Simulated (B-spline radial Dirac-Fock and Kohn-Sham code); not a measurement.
**Satellites and hypersatellites of the K lines of U**

System: the U atom, [Rn] 5f1 6d3 7s2 (not the ground configuration).

The run's input, task.json:

```json
{"items": [{
  "Z": 92,
  "q": 0,
  "cfg": [[1, 0, 2], [2, 0, 2], [2, 1, 6], [3, 0, 2], [3, 1, 6], [3, 2, 10], [4, 0, 2], [4, 1, 6], [4, 2, 10], [4, 3, 14], [5, 0, 2], [5, 1, 6], [5, 2, 10], [5, 3, 1], [6, 0, 2], [6, 1, 6], [6, 2, 3], [7, 0, 2]],
  "A": 238,
  "rrms": 5.8571,
  "do": ["binding", "quiet", "double"]
}]}
```

Run with: `python xray_run.py task.json out`

Method: relaxed Dirac-Fock hole states (ΔSCF) with Breit and QED corrections and a finite nucleus. Computed with an atomic code on a B-spline grid. Each two-hole energy is an average over J within one jj subconfiguration, not an observable level; in light atoms, where LS coupling holds, the j-resolved values are not observed lines, and for a K spectator the Kα1 hypersatellite is nearly forbidden. Electron correlation is not included.

Lines without a spectator: Kα2 (K-L2) 94642.9 eV, Kα1 (K-L3) 98424.5 eV, Kβ3 (K-M2) 110401.4 eV, Kβ1 (K-M3) 111280.3 eV. Shifts in eV with one spectator hole (a dash: not computed, or left out as unreliable):

```
spectator hole      Kα2      Kα1      Kβ3      Kβ1
        K (1s)  +1401.1  +1576.5  +1835.2  +1877.4
    L2 (2p1/2)   +197.8   +287.2        –   +495.1
    L3 (2p3/2)   +111.8   +136.8   +307.9        –
    M2 (3p1/2)        –    +49.3    +83.6   +100.3
    M3 (3p3/2)   +18.84        –    +58.1    +61.4
    M4 (3d3/2)    +5.31    +2.83        –        –
    M5 (3d5/2)    -1.11    +4.59        –        –
```
